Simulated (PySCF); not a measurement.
Several orderings of computed values.

Each SMILES stands for a single optimised conformer of the isolated species, non-relativistic unless stated; the electronic structure was computed with PySCF and density fitting.

Dipoles, sizes and rotational constants follow the conformer. The torsions of the flexible species, by atom-mapped SMILES:
- `[CH2:1]=[C:2][S:3][SiH3:4]`: C1–C2–S3–Si4 133°
- `[H]/[N:5]=[C:4]/[C:3]1([CH:2]=[CH2:1])[CH2:6][CH2:7]1`: C1–C2–C3–C4 180°, C2–C3–C4–N5 180°
- `[CH3:1][C@@H:2]([NH2:3])/[CH:4]=[C:5]1[C:6]=[CH:7]\1`: C1–C2–C4–C5 68°, H–N3–C2–C1 58°, H–N3–C2–C1 -62°
- `[CH2:1]=[CH:2][CH2:3][Si@H:4]([SiH3:5])[PH2+:6]`: C1–C2–C3–Si4 -100°, C2–C3–Si4–Si5 157°, H–P6–Si4–C3 160°, H–P6–Si4–C3 65°
- `[CH3:1][SiH:2]/[C:3](=[CH:4]\[SiH3:5])[CH:6]([F:7])[F:8]`: C1–Si2–C3–C4 0°, Si2–C3–C6–F7 -57°
- `[CH:1]#[C:2][C@H:3]([CH:4][CH3:5])[N:6]=[CH2:7]`: C2–C3–C4–C5 -35°, C2–C3–N6–C7 -134°
- `[CH3:1][C@H:2]([NH:3])[CH:4]=[C:5]1[CH:6]=[CH:7]1`: C1–C2–C4–C5 35°, H–N3–C2–C1 -30°
- `[CH2:1][S@:2](=[O:3])[C:4](=[CH2:5])[O:6][CH:7]([F:8])[F:9]`: C1–S2–C4–C5 -97°, S2–C4–O6–C7 -41°, C4–O6–C7–F8 180°
- `[CH3:1][CH2:2][SiH:3][C@H:4]([CH3:5])[SiH3:6]`: C1–C2–Si3–C4 174°, C2–Si3–C4–C5 -179°

Problem. Rank by smallest rotational constant, highest first (GFN2-xTB).
A. `C[SiH]/C(=C\[SiH3])C(F)F` [radical]
B. `[SiH3]S[C]=C` [radical]
C. `[H]/N=[C]/C1(C=C)CC1` [radical]
D. `C[C@H]([NH])C=C1C=C1` [radical]
E. `C=CC[Si@H]([SiH3])[PH2+]` [radical]
F. `C[C@@H](N)/C=C1[C]=C\1` [radical]
G. `C#C[C@H]([CH]C)N=C` [radical]

Solution. B (2.142 GHz), C (1.677 GHz), D (1.609 GHz), G (1.554 GHz), F (1.328 GHz), E (0.841 GHz), A (0.671 GHz).

Problem. By how much do the two ends of that ranking differ?

Solution. By 1.471 GHz, between `C=[C]S[SiH3]` [doublet state] and `C[SiH]/C(=C\[SiH3])C(F)F` [doublet state].

Problem. Rank by isotropic g value, highest first (unrestricted B3LYP/pcH-1, mean-field spin–orbit at GFN2-xTB geometries).
A. `[CH2][S@](=O)C(=C)OC(F)F` [radical]
B. `CC[SiH][C@H](C)[SiH3]` [radical]
C. `C[C@@H](N)/C=C1[C]=C\1` [radical]
D. `C=CC[Si@H]([SiH3])[PH2+]` [radical]
E. `C=[C]S[SiH3]` [radical]
F. `FC(F)/C(=C/[SiH3])[SiH]C` [radical]

Solution. D (2.01271), F (2.00336), B (2.00326), E (2.00286), C (2.00262), A (2.00237).

Time and hardware: 9 timed runs behind this (inputs of 9 to 19 atoms) took 18 s to 2 min of wall time each (median 60 s), on one thread of various AMD EPYC, Arm Neoverse and Intel Xeon processors. The hosts were shared with other jobs.
